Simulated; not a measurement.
(Me2Ga-mu-NCS)2 (C₆H₁₂Ga₂N₂S₂). Total charge 0; triplet. Geometry r2SCAN-D4/def2-SVP, that of the neutral singlet; atoms count from 1.

Cartesian coordinates in Å:
```
Ga 0.633 -0.015 1.405
C 1.558 1.653 1.837
C 0.335 -1.693 2.367
N 1.156 -0.517 -0.526
C 2.180 -0.978 -0.993
S 3.505 -1.576 -1.597
Ga -0.632 0.016 -1.405
C -1.570 -1.643 -1.849
C -0.319 1.696 -2.358
N -1.159 0.507 0.527
C -2.187 0.958 0.996
S -3.517 1.542 1.602
H 1.091 2.142 2.707
H 2.616 1.464 2.081
H 1.518 2.349 0.985
H -0.193 -1.512 3.316
H -0.269 -2.384 1.760
H 1.294 -2.183 2.600
H -1.499 -2.360 -1.018
H -2.635 -1.447 -2.048
H -1.136 -2.109 -2.747
H 0.255 2.394 -1.730
H 0.248 1.518 -3.286
H -1.272 2.176 -2.628
```

At PBE0-D4/def2-SVP a singlet of charge 0 lies 4.16 eV below the triplet at the same geometry.

**Question.** Estimate the Mulliken populations from the PBE0/def2-SVP orbitals of the program.

**Answer.** 
```
atom  charge (e)  spin (α − β)
 Ga1        0.63          0.06
  C2       -0.32          0.02
  C3       -0.32          0.04
  N4       -0.33          0.42
  C5       -0.08          0.46
  S6        0.05          0.86
 Ga7        0.63          0.06
  C8       -0.32          0.02
  C9       -0.32          0.04
 N10       -0.43         -0.01
 C11        0.10          0.01
 S12       -0.12          0.01
 H13        0.07          0.00
 H14        0.07          0.00
 H15        0.07          0.00
 H16        0.07          0.00
 H17        0.07          0.00
 H18        0.07          0.00
 H19        0.07          0.00
 H20        0.07          0.00
 H21        0.07          0.00
 H22        0.07          0.00
 H23        0.07          0.00
 H24        0.07          0.00
```
Mulliken values and Mayer orders depend strongly on the basis.

**Question.** Where does the spin sit?

**Answer.** Summed by element: Ga 0.11, C 0.59, N 0.42, S 0.87, H 0.00, of 2 unpaired in all. Largest on single atoms: S6 0.86, C5 0.46, N4 0.42.

**Question.** And the Mayer bond orders between bonded heavy atoms (over 0.3)?

**Answer.** Ga1–C2 0.99 (1.96 Å); Ga1–C3 0.98 (1.96 Å); Ga1–N4 0.47 (2.06 Å); Ga1–N10 0.39 (2.06 Å); N4–C5 1.84 (1.22 Å); N4–Ga7 0.47 (2.06 Å); C5–S6 1.42 (1.57 Å); Ga7–C8 0.99 (1.96 Å); Ga7–C9 0.98 (1.96 Å); Ga7–N10 0.39 (2.06 Å); N10–C11 2.05 (1.22 Å); C11–S12 1.78 (1.57 Å).
